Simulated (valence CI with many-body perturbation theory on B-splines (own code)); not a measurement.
**Rn71+: calculated level list**

Level of theory: valence CI with perturbative core correlation (CI+MBPT): five valence electrons over a frozen Dirac-Fock core [Ne], a basis of 9 s, 9 p, 8 d, 6 f, 3 g, 1 h functions for each j, with the one-electron correlation potential Σ1 (screened to all orders), the two-electron term Σ2, the three-electron term Σ3, Breit, model QED; selected single and double excitations, second order for the rest, scaled by the run's own slope (own B-spline code, finite nucleus).

The last digits are not significant, and no measured levels were compared; by estimate large intervals hold to a few tenths of a per cent, small ones and those within an open d or f shell to about a per cent. Among the levels kept, up to 1200 cm⁻¹ of a level comes from second order outside the variational space, and about a tenth of that is noise between levels of different J, which matters for small intervals.

Levels 1 to 32 of 32, with energies above the lowest level, (3s^2 3p1/2^2 3p3/2) J=3/2. "Leading %" is the weight of the configuration and term that name the level; weights of strongly mixed levels are sums over their largest components and can fall short, so below about 35 % the name and the second component can differ from the true leading terms, or belong to a minority configuration. In the jj column 3d3/2^4 stands for four electrons in 3d with j = 3/2.

```csv
No.,Configuration,Term,J,E (Ry),Leading %,g,Leading jj
1,3s²3p³,²P°,3/2,0.000,49,1.327,3s^2 3p1/2^2 3p3/2 (100 %)
2,3s²3p²3d,²D,3/2,20.505,42,0.775,3s^2 3p1/2^2 3d3/2 (100 %)
3,3s²3p²3d,²D,5/2,33.732,35,1.186,3s^2 3p1/2^2 3d5/2 (99 %)
4,3s²3p³,⁴S°,3/2,53.049,55,1.450,3s^2 3p1/2 3p3/2^2 (100 %)
5,3s²3p³,²D°,5/2,54.053,99,1.180,3s^2 3p1/2 3p3/2^2 (99 %)
6,3s²3p³,²P°,1/2,55.440,99,0.639,3s^2 3p1/2 3p3/2^2 (99 %)
7,3s3p⁴,⁴P,5/2,69.498,65,1.444,3s 3p1/2^2 3p3/2^2 (94 %)
8,3s3p⁴,²P,3/2,71.881,30,1.132,3s 3p1/2^2 3p3/2^2 (58 %)
9,3s3p⁴,²S,1/2,72.271,53,1.949,3s 3p1/2^2 3p3/2^2 (81 %)
10,3s²3p²3d,⁴F,5/2,73.258,47,0.955,3s^2 3p1/2 3p3/2 3d3/2 (99 %)
11,3s²3p²3d,⁴D,1/2,73.596,78,0.255,3s^2 3p1/2 3p3/2 3d3/2 (98 %)
12,3s²3p²3d,⁴F,3/2,73.683,29,0.903,3s^2 3p1/2 3p3/2 3d3/2 (87 %)
13,3s²3p²3d,²G,7/2,74.326,56,1.004,3s^2 3p1/2 3p3/2 3d3/2 (99 %)
14,3s²3p²3d,²D,5/2,77.075,37,1.138,3s^2 3p1/2 3p3/2 3d3/2 (95 %)
15,3s²3p²3d,²P,1/2,78.158,34,1.655,3s^2 3p1/2 3p3/2 3d3/2 (84 %)
16,3s²3p²3d,²D,3/2,78.366,25,1.200,3s^2 3p1/2 3p3/2 3d3/2 (71 %)
17,3s²3p²3d,⁴D,7/2,85.264,48,1.297,3s^2 3p1/2 3p3/2 3d5/2 (100 %)
18,3s²3p²3d,²G,9/2,86.378,64,1.171,3s^2 3p1/2 3p3/2 3d5/2 (100 %)
19,3s²3p²3d,²P,3/2,86.478,47,1.314,3s^2 3p1/2 3p3/2 3d5/2 (98 %)
20,3s²3p²3d,²F,5/2,86.779,40,1.102,3s^2 3p1/2 3p3/2 3d5/2 (99 %)
21,3s²3p²3d,²D,5/2,88.329,40,1.283,3s^2 3p1/2 3p3/2 3d5/2 (97 %)
22,3s²3p²3d,²F,7/2,88.586,66,1.126,3s^2 3p1/2 3p3/2 3d5/2 (99 %)
23,3s²3p²3d,²D,3/2,89.367,60,0.931,3s^2 3p1/2 3p3/2 3d5/2 (99 %)
24,3s²3p²3d,²P,1/2,89.663,55,1.218,3s^2 3p1/2 3p3/2 3d5/2 (98 %)
25,3s3p³3d,⁴D°,5/2,89.684,29,1.237,3s 3p1/2^2 3p3/2 3d3/2 (97 %)
26,3s3p³3d,⁴D°,3/2,89.854,28,1.221,3s 3p1/2^2 3p3/2 3d3/2 (97 %)
27,3s3p³3d,⁴P°,1/2,90.098,47,2.289,3s 3p1/2^2 3p3/2 3d3/2 (98 %)
28,3s3p³3d,²F°,7/2,90.685,25,1.214,3s 3p1/2^2 3p3/2 3d3/2 (97 %)
29,3s3p³3d,²D°,3/2,92.209,20,1.006,3s 3p1/2^2 3p3/2 3d3/2 (83 %)
30,3s²3p3d²,⁴G°,5/2,92.923,18,0.845,3s 3p1/2^2 3p3/2 3d3/2 (64 %)
31,3s3p³3d,⁴D°,1/2,93.476,40,0.546,3s 3p1/2^2 3p3/2 3d3/2 (85 %)
32,3s²3p3d²,⁴G°,5/2,95.286,32,0.815,3s^2 3p1/2 3d3/2^2 (63 %)
```

The ionisation energy to 3s²3p² ³P0 of the next ion comes out as 8715.1 eV (NIST: 8710 ± 60 eV (theoretical)). All 32 levels together are meant to be complete up to 97.215 Ry.

Run time: the run behind this needed 32 s on one thread of Arm Neoverse V2. The host was shared with other jobs.
